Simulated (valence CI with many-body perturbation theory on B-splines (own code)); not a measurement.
**Fr VI: what the settings do**

Calculated by relativistic CI+MBPT: four valence electrons over a frozen Dirac-Fock core [Xe] 4f14 5d10, radial functions for each j: 6 s, 6 p, 5 d, 3 f, 1 g, with the one-electron correlation potential Σ1 (screened to all orders), the two-electron term Σ2, the three-electron term Σ3, Breit, model QED; selected single and double excitations, second order for the rest, scaled by the run's own slope (own B-spline code, finite nucleus).

With an open or low-lying f shell, different configurations can be misplaced against each other by up to about 5,000 cm⁻¹. No measured spectrum was set against this ion. As an estimate, levels hold to about 250 cm⁻¹ or 0.2 % of their energy and the worst to 1 %, as in measured heavy ions of charge 2 to 7; those with d or f electrons hold less well.

The reference run has the lowest level (6s^2 6p1/2^2) J=0 and an ionisation energy of 68.0697 eV. Its largest variational space holds 9999 state functions.

Levels are named by their leading jj configuration (3d3/2^4 stands for four electrons in 3d with j = 3/2), which in mixed levels can hold well under half, so a name can repeat and another be missing. Letters in brackets count levels of one name in rising energy.

```
                     Level  Reference (cm⁻¹)  Shift (cm⁻¹)
    (6s^2 6p1/2 6p3/2) J=1             42953           -32
    (6s^2 6p1/2 6p3/2) J=2             48892           -32
        (6s^2 6p3/2^2) J=2             97035           -65
        (6s^2 6p3/2^2) J=0            112271           -65
    (6s 6p1/2^2 6p3/2) J=2            153870           -34
    (6s 6p1/2^2 6p3/2) J=1            172801           -36
(6s 6p1/2 6p3/2^2) J=2 [a]            192352           -60
    (6s^2 6p1/2 6d3/2) J=2            196355           -56
    (5f5/2 6s^2 6p1/2) J=3            197894          -5.6
    (6s 6p1/2 6p3/2^2) J=3            202167           -62
    (5f7/2 6s^2 6p1/2) J=3            203807           -12
    (5f7/2 6s^2 6p1/2) J=4            205912           -13
```

The ionisation energy moves by -0.0139 eV.

Question: Which of these changes was made?
A. highest l in the core sums 6 → 1
B. cutoff of virtual states (hartree) 15138 → 240
C. size limit of the variational space 10000 → 6000; Davidson tolerance 2e-05 → 0.001

Answer: B. cutoff of virtual states (hartree) 15138 → 240.

Cost: 4 timed runs behind this needed 38 to 89 s of wall time each, on one thread of Arm Neoverse V1. The hosts were shared, so the times are rough.
